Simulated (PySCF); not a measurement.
Species: C2H5GeN.
Numbering: `[CH3:1][GeH2:2][C:3]#[N:4]` (hydrogens: H5, H6, H7 on C1; H8, H9 on Ge2)

Method used: PySCF 2.14.0, PBE0-D3(BJ)/def2-SVP geometry optimisation, gas phase.

(1) List the bond lengths and angles at this level.

## Answers

(1) 
| bond | length (Å) |
| --- | --- |
| C1–Ge2 | 1.941 |
| Ge2–C3 | 1.933 |
| C3≡N4 | 1.160 |
| C1–H5, C1–H6, C1–H7 | 1.099 |
| Ge2–H8, Ge2–H9 | 1.534 |

Bonds in one row agree within 0.01 Å and their mean is given. A selection of angles:
| angle | degrees |
| --- | --- |
| Ge2–C1–H5 | 110.1 |
| H5–C1–H6 | 108.8 |
| C1–Ge2–C3 | 107.8 |
| C1–Ge2–H8 | 112.8 |
| C3–Ge2–H8 | 105.9 |
| H8–Ge2–H9 | 111.0 |
| Ge2–C3–N4 | 178.8 |

The 4 heavy atoms lie in one plane (0.001 Å rms). Ge2 (germanium bonded to 2 C and 2 H) is distorted tetrahedral (angles from 105.9° to 112.8°).

Point group: Cs (tolerance 0.08 Å). Whether it is a minimum is left open (no frequencies).

Time and hardware: the PBE0-D3(BJ)/def2-SVP geometry optimisation behind this (9 atoms in its input) needed 26 s of wall time on one thread of Arm Neoverse V1, with a peak memory of 0.41 GiB. The host was shared with other jobs, which can slow a run.
